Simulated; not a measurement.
def2 core potentials replace the inner electrons of Sn.

Z-matrix (Å, degrees):
```
Sn
N 1 2.0290
C 2 1.4354 1 120.96
H 3 1.1023 2 111.11 1 23.89
H 3 1.1088 4 106.85 2 -121.48
H 3 1.1117 4 107.16 5 -114.04
C 2 1.4371 3 114.53 4 -177.91
H 7 1.1012 2 110.20 3 -178.94
H 7 1.1089 8 107.54 2 121.39
H 7 1.1121 8 107.77 9 114.61
N 1 2.0366 2 112.25 3 81.77
C 11 1.4349 1 121.81 2 -158.03
H 12 1.1022 11 111.07 1 23.47
H 12 1.1090 13 106.80 11 -121.49
H 12 1.1128 13 107.12 14 -113.84
C 11 1.4363 12 114.57 13 -177.49
H 16 1.1013 11 110.77 12 176.67
H 16 1.1088 17 106.95 11 121.18
H 16 1.1123 17 107.32 18 114.24
N 1 2.0401 2 101.11 3 -164.96
C 20 1.4357 1 120.23 2 -146.85
H 21 1.1016 20 110.44 1 24.53
H 21 1.1087 22 107.14 20 -121.16
H 21 1.1126 22 107.51 23 -114.26
C 20 1.4363 21 114.74 22 -179.62
H 25 1.1021 20 110.60 21 177.18
H 25 1.1087 26 106.91 20 121.00
H 25 1.1126 26 107.68 27 114.19
C 1 2.1419 2 109.77 3 -39.07
H 29 1.0987 1 109.29 2 -40.78
H 29 1.0987 30 109.02 1 120.32
H 29 1.0989 30 109.38 31 119.33
```
Charge 0, multiplicity 1.

Problem. What total energy, HOMO–LUMO gap, HOMO, dipole moment and LUMO does CAM-B3LYP-D3(BJ)/def2-SVP // PBE0-D3(BJ)/def2-SVP run with an electronic-structure code give?

Solution. 
```json
{
  "total_energy": "-657.3315 Ha",
  "HOMO–LUMO gap": "8.51 eV",
  "HOMO": "-6.95 eV",
  "dipole_moment": "1.13 D",
  "LUMO": "1.55 eV"
}
```
